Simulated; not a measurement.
C$_{2}$H$_{8}$BNSi, SMILES `C=NBC[SiH3]`. Charge 0, multiplicity 1.

```xyz
13

C     1.020   -0.227    2.509
N     0.151   -0.120    1.632
B    -0.798    0.006    0.665
C    -0.637   -0.659   -0.747
Si    0.039    0.581   -1.982
H     0.985   -1.026    3.257
H     1.859    0.474    2.576
H    -1.749    0.688    0.935
H    -1.608   -0.992   -1.128
H     0.042   -1.516   -0.734
H     1.406    1.016   -1.585
H     0.119   -0.011   -3.346
H    -0.829    1.788   -2.052
```

Question: What are the harmonic wavenumbers in cm⁻¹ at PBE0-D4/def2-TZVP (finite differences of forces, unscaled)? (Estimate.)

Answer: the program gave: 43, 114, 150, 189, 200, 473, 516, 532, 610, 729, 792, 865, 923, 938, 949, 952, 994, 1052, 1067, 1083, 1188, 1270, 1415, 1535, 1955, 2210, 2216, 2219, 2586, 3029, 3058, 3099, 3117.

Question: Is this a minimum?

Answer: Yes, all 33 modes are real.

Question: Give the ideal-gas thermochemistry at 298.15 K and 1 bar (rigid rotor, harmonic oscillator; point group C1, symmetry number 1).

Answer: Zero-point energy 251.6 kJ/mol; H(298) − E = 274.0 kJ/mol; entropy 357.3 J/(mol·K), of which translation 164.3, rotation 112.4, vibration 80.6; G(298) − E = 167.5 kJ/mol. Modes under 100 cm⁻¹ are hindered rotations or soft bends, so the harmonic entropy is rough.

Question: And at 400, 500, 600, 800 and 1000 K?

Answer: 
```
T (K)  H − E (kJ/mol)  S (J/mol/K)  G − E (kJ/mol)
  400           287.3        395.5           129.1
  500           302.9        430.2            87.8
  600           320.6        462.5            43.2
  800           361.0        520.2           -55.2
 1000           406.2        570.6          -164.4
```

Wall-clock times of runs on this molecule (13 atoms): PBE0-D4/def2-TZVP relaxation, 46 s; PBE0-D4/def2-TZVP vibrational analysis, 2.7 min. They ran on 4 threads (processor not recorded). The program was a development build.
